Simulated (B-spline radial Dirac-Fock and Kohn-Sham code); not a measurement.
# Cm⁸⁹⁺: eigenvalues, ΔSCF and the reference

System: Cm⁸⁹⁺ in the configuration 1s2 2s2 2p3.

The density-functional columns are spherical, spin-unpolarised Dirac-Kohn-Sham results without Breit or QED terms: −ε is minus the orbital energy of the initial state and ΔSCF the difference of two total energies. The reference in the last column comes from ΔSCF Dirac-Fock with Breit, self-energy and vacuum polarisation, finite nucleus, configuration average. All numbers are from a radial finite-basis atomic code, in eV; a selection of levels is shown. For the 1s level of heavy atoms much of the gap between ΔSCF and the reference is the Breit and QED part, -778.4 eV here; for other levels the error of the functional can be larger.

| level | LDA −ε | LDA ΔSCF | Dirac-Fock |
| --- | --- | --- | --- |
| 1s | 139657.2 | 140569.2 | 139763.1 |
| 2s | 34508.4 | 34734.4 | 34641.4 |
| 2p | 30661.9 | 30905.9 | 30832.0 |

Values without a named source are computed, but for edge energies of neutral atoms, which are taken from tables.
